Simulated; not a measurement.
Sm V, 58 electrons, occupied as [Kr] 4d10 4f4 5s2 5p5.75 5f0.25 (fractional occupations, a model configuration). Calculated with a radial shooting solver on a logarithmic mesh with Libxc functionals: Dirac Kohn-Sham, BLYP, spin-unpolarised, spherical densities, point nucleus; open shells are shared between the two j in proportion to 2j + 1.

Spin-orbit splittings of the eigenvalues, e(l+1/2) - e(l-1/2), with zeta = 2 splitting/(2l+1) and mean radii in bohr:

[
 {"shell": "2p", "occ.": "6", "splitting (eV)": "603.0", "zeta (eV)": "402.0", "<r> j=l-1/2": "0.08073", "<r> j=l+1/2": "0.08736"},
 {"shell": "3p", "occ.": "6", "splitting (eV)": "122.0", "zeta (eV)": "81.36", "<r> j=l-1/2": "0.2442", "<r> j=l+1/2": "0.2570"},
 {"shell": "3d", "occ.": "10", "splitting (eV)": "26.49", "zeta (eV)": "10.60", "<r> j=l-1/2": "0.2287", "<r> j=l+1/2": "0.2326"},
 {"shell": "4p", "occ.": "6", "splitting (eV)": "27.14", "zeta (eV)": "18.09", "<r> j=l-1/2": "0.5905", "<r> j=l+1/2": "0.6188"},
 {"shell": "4d", "occ.": "10", "splitting (eV)": "4.904", "zeta (eV)": "1.962", "<r> j=l-1/2": "0.6574", "<r> j=l+1/2": "0.6673"},
 {"shell": "4f", "occ.": "4", "splitting (eV)": "0.6620", "zeta (eV)": "0.1892", "<r> j=l-1/2": "0.8396", "<r> j=l+1/2": "0.8471"},
 {"shell": "5p", "occ.": "5.75", "splitting (eV)": "4.410", "zeta (eV)": "2.940", "<r> j=l-1/2": "1.468", "<r> j=l+1/2": "1.540"},
 {"shell": "5f", "occ.": "0.25", "splitting (eV)": "0.03871", "zeta (eV)": "0.01106", "<r> j=l-1/2": "3.547", "<r> j=l+1/2": "3.558"}
]

The run behind this took 0.24 s on one thread (processor not recorded).
